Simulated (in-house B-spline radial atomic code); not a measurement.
Successive ionisation energies of actinium; each step leads to the configuration of the next row (after the last: [Xe] 4f14 5d7). NIST's values go from ground level to ground level; the uncertainty of those that are theory runs from under 0.1 % in few-electron ions to several per cent in heavy many-electron ones. Computed with an all-electron radial atomic-structure program (B-spline basis): non-relativistic Hartree-Fock, average of the configuration, point nuclei.

This level leaves out relativity, spin-orbit splitting included, which matters for heavy ions.

```json
{"ion": "Ac", "configuration": "[Rn] 6d1 7s2", "ionisation energy (eV)": "6.06", "tabulated value (eV)": "5.380235", "tabulated kind": "measured", "computed minus tabulated (eV)": "0.68", "highest orbital": "7s", "largest mean radius (bohr)": "5.2341"}
{"ion": "Ac+", "configuration": "[Rn] 7s2", "ionisation energy (eV)": "9.57", "tabulated value (eV)": "11.75", "tabulated kind": "semi-empirical", "computed minus tabulated (eV)": "-2.18", "highest orbital": "7s", "largest mean radius (bohr)": "4.521"}
{"ion": "Ac2+", "configuration": "[Rn] 7s1", "ionisation energy (eV)": "15.12", "tabulated value (eV)": "17.436", "tabulated kind": "semi-empirical", "computed minus tabulated (eV)": "-2.31", "highest orbital": "7s", "largest mean radius (bohr)": "4.2264"}
{"ion": "Ac3+", "configuration": "[Xe] 4f14 5d10 6s2 6p6", "ionisation energy (eV)": "45.05", "tabulated value (eV)": "44.8", "tabulated kind": "semi-empirical", "computed minus tabulated (eV)": "0.25", "highest orbital": "6p", "largest mean radius (bohr)": "1.9921"}
{"ion": "Ac4+", "configuration": "[Xe] 4f14 5d10 6s2 6p5", "ionisation energy (eV)": "56.09", "tabulated value (eV)": "55", "tabulated kind": "tabulated theory", "computed minus tabulated (eV)": "1.09", "highest orbital": "6p", "largest mean radius (bohr)": "1.9413"}
{"ion": "Ac5+", "configuration": "[Xe] 4f14 5d10 6s2 6p4", "ionisation energy (eV)": "67.57", "tabulated value (eV)": "67", "tabulated kind": "tabulated theory", "computed minus tabulated (eV)": "0.57", "highest orbital": "6p", "largest mean radius (bohr)": "1.8962"}
{"ion": "Ac6+", "configuration": "[Xe] 4f14 5d10 6s2 6p3", "ionisation energy (eV)": "79.45", "tabulated value (eV)": "79", "tabulated kind": "tabulated theory", "computed minus tabulated (eV)": "0.45", "highest orbital": "6p", "largest mean radius (bohr)": "1.855"}
{"ion": "Ac7+", "configuration": "[Xe] 4f14 5d10 6s2 6p2", "ionisation energy (eV)": "?", "tabulated value (eV)": "?", "tabulated kind": "tabulated theory", "computed minus tabulated (eV)": "?", "highest orbital": "?", "largest mean radius (bohr)": "?"}
{"ion": "Ac8+", "configuration": "[Xe] 4f14 5d10 6s2 6p1", "ionisation energy (eV)": "?", "tabulated value (eV)": "?", "tabulated kind": "tabulated theory", "computed minus tabulated (eV)": "?", "highest orbital": "?", "largest mean radius (bohr)": "?"}
{"ion": "Ac9+", "configuration": "[Xe] 4f14 5d10 6s2", "ionisation energy (eV)": "130.25", "tabulated value (eV)": "143.9", "tabulated kind": "tabulated theory", "computed minus tabulated (eV)": "-13.65", "highest orbital": "6s", "largest mean radius (bohr)": "1.6345"}
{"ion": "Ac10+", "configuration": "[Xe] 4f14 5d10 6s1", "ionisation energy (eV)": "145.05", "tabulated value (eV)": "161.1", "tabulated kind": "tabulated theory", "computed minus tabulated (eV)": "-16.05", "highest orbital": "6s", "largest mean radius (bohr)": "1.6068"}
{"ion": "Ac11+", "configuration": "[Xe] 4f14 5d10", "ionisation energy (eV)": "238.61", "tabulated value (eV)": "233", "tabulated kind": "tabulated theory", "computed minus tabulated (eV)": "5.61", "highest orbital": "5d", "largest mean radius (bohr)": "0.92511"}
{"ion": "Ac12+", "configuration": "[Xe] 4f14 5d9", "ionisation energy (eV)": "?", "tabulated value (eV)": "?", "tabulated kind": "tabulated theory", "computed minus tabulated (eV)": "?", "highest orbital": "?", "largest mean radius (bohr)": "?"}
{"ion": "Ac13+", "configuration": "[Xe] 4f14 5d8", "ionisation energy (eV)": "286.48", "tabulated value (eV)": "279", "tabulated kind": "tabulated theory", "computed minus tabulated (eV)": "7.48", "highest orbital": "5d", "largest mean radius (bohr)": "0.90106"}
```

Fill in the row of Ac7+.

ionisation energy (eV): 91.72; tabulated value (eV): 98.9; computed minus tabulated (eV): -7.18; highest orbital: 6p; largest mean radius (bohr): 1.8171.

Fill in the row of Ac8+.

ionisation energy (eV): 104.35; tabulated value (eV): 113.9; computed minus tabulated (eV): -9.55; highest orbital: 6p; largest mean radius (bohr): 1.7819.

Fill in the row of Ac12+.

ionisation energy (eV): 262.30; tabulated value (eV): 255; computed minus tabulated (eV): 7.30; highest orbital: 5d; largest mean radius (bohr): 0.91261.

Where is the largest jump?

From Ac2+ to Ac3+, by a factor of 2.98 (15.125 to 45.045 eV); the highest orbital goes from 7s to 6p.

How far is this level of theory from the measured and semi-empirical values?

Over those 4 rows the differences run from -2.31 to +0.676 eV (mean absolute value 1.4 eV). The calculation leaves out relativity, correlation and, in open shells, the multiplet splittings that an average leaves out.

Time and hardware: 15 timed runs behind this took 0.07 to 0.21 s of wall time each (median 0.12 s), on one thread (processor not recorded).
